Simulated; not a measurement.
Reactions of C2H6ClFSn (`[CH3][Sn]([CH3])([F])[Cl]`).

Program: an electronic-structure code. Geometries: PBE0-D4/def2-TZVP. ΔE: electronic, gas phase. CCSD(T)/CBS is the MP2 limit (def2-TZVPP, def2-QZVPP) plus CCSD(T) − MP2 in def2-TZVPP, frozen cores. This one scheme is used for every species, atoms too. DFT in def2-TZVPP. Open shells (•) are unrestricted, without spin–orbit coupling. Spin–orbit coupling would lower the free atoms: a little for C, Cl, F; strongly for Sn. Elements past krypton have def2 core potentials. Bonds to Sn are less sure, by a few kJ/mol each and by 10 to 20 or more in all where they break to atoms, as the def2 sets lack core-valence functions. One conformer a species, not always the lowest.

```json
{"reaction": "`[CH3][Sn]([CH3])([F])[Cl]` + CH₄ → `[CH3][Sn]([CH3])([CH3])[Cl]` + H–F", "MP2/CBS(def2) (eV)": "0.80", "ωB97M-V (eV)": "0.94"}
{"reaction": "`[CH3][Sn]([CH3])([F])[Cl]` + HCl → `[CH3][Sn]([CH3])([Cl])[Cl]` + H–F", "MP2/CBS(def2) (eV)": "-0.45", "ωB97M-V (eV)": "-0.32"}
{"reaction": "`[CH3][Sn]([CH3])([F])[Cl]` → 2 C• + Cl• + F• + 6 H• + Sn•", "MP2/CBS(def2) (eV)": "40.89", "ωB97M-V (eV)": "40.12"}
{"reaction": "`[CH3][Sn]([CH3])([F])[Cl]` → `CCl` + `[CH3][Sn][F]`", "MP2/CBS(def2) (eV)": "2.08", "ωB97M-V (eV)": "1.90"}
{"reaction": "`[CH3][Sn]([CH3])([F])[Cl]` → `C[CH2][SnH]([F])[Cl]`", "MP2/CBS(def2) (eV)": "0.60", "ωB97M-V (eV)": "0.51"}
{"reaction": "`[CH3][Sn]([CH3])([F])[Cl]` + H₂O → `[CH3][Sn]([OH])([F])[Cl]` + CH₄", "MP2/CBS(def2) (eV)": "-0.35", "ωB97M-V (eV)": "-0.41"}
{"reaction": "`[CH3][Sn]([CH3])([F])[Cl]` + `CC(C)(C)N` → `CC(C)(C)[NH][Sn]([CH3])([CH3])[Cl]` + H–F", "MP2/CBS(def2) (eV)": "0.44", "ωB97M-V (eV)": "0.66"}
{"reaction": "`[CH3][Sn]([CH3])([F])[Cl]` → `CF` + `[CH3][Sn][Cl]`", "MP2/CBS(def2) (eV)": "2.04", "ωB97M-V (eV)": "1.82"}
{"reaction": "`[CH3][Sn]([CH3])([F])[Cl]` → `[CH3][SnH]([F])[CH2]Cl`", "MP2/CBS(def2) (eV)": "2.02", "ωB97M-V (eV)": "1.91"}
{"reaction": "`[CH3][Sn]([CH3])([F])[Cl]` → `[F][Sn][Cl]` + `CC`", "MP2/CBS(def2) (eV)": "0.05", "ωB97M-V (eV)": "-0.07"}
```

Q: Give the CCSD(T)/CBS values in the same order. (An estimate is asked.)

A: Computed: 0.85, -0.37, 40.39, 2.01, 0.56, -0.36, 0.53, 1.96, 1.95, 0.04 eV.

Largest T1 diagnostic: 0.016, for `[F][Sn][Cl]`.

Wall times of runs on species here (2 to 25 atoms): PBE0-D4/def2-TZVPP single point (18 runs), 0.15 to 14 s each on 2 to 6 threads, plus one NVIDIA H100 GPU for 3 of the runs; CCSD(T)/def2-QZVPP single point (7 runs), 0.75 s to 4.8 min each on 2 threads; MP2/def2-QZVPP single point (11 runs), 3.7 to 42 s each on 2 to 6 threads, plus one NVIDIA H100 GPU for 6 of the runs; PBE0-D4/def2-TZVP vibrational analysis (14 runs), 0.8 s to 5.1 min each on 2 to 4 threads, plus one NVIDIA H100 GPU for 2 of the runs. They ran on AMD EPYC 7R13 or Arm Neoverse V2 (where recorded). Some hosts and some GPUs were shared, and the program was a development build.
